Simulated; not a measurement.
Te, 52 electrons, occupied as [Kr] 4d10 5s2 5p4. All-electron calculation, scalar-relativistic Kohn-Sham, r2SCAN, spin-polarised, spherical densities, finite nucleus; open shells are filled with parallel spins first (spin-orbit coupling, left out, can overturn this in heavy ions); meta-GGA in the generalised Kohn-Sham scheme; Fermi nuclear charge, rms radius 4.7423 fm. Program: a radial shooting solver on a logarithmic mesh with Libxc functionals.

Unscreened Slater integrals over Kohn-Sham orbitals (hartree). They are taken over the spin-up orbitals.

integral,value
"F0(5p,5p)",0.34409
"F2(5p,5p)",0.18245
"F0(5p,5s)",0.37838
"G1(5p,5s)",0.24483
"F0(5p,4d)",0.43765
"F2(5p,4d)",0.11054
"G1(5p,4d)",0.034645
"G3(5p,4d)",0.031145
"F0(5s,5s)",0.42790
"F0(5s,4d)",0.52830
"G2(5s,4d)",0.063759
"F0(4d,4d)",0.92899
"F2(4d,4d)",0.46882
"F4(4d,4d)",0.31020

Derived for the open shells (J is the average intra-shell exchange parameter used in DFT+U). 5p: J = F2/5 = 0.03649 hartree.

Run time: the run behind this took 0.3 s of wall time on one thread of Arm Neoverse N1. The host was shared with other jobs.
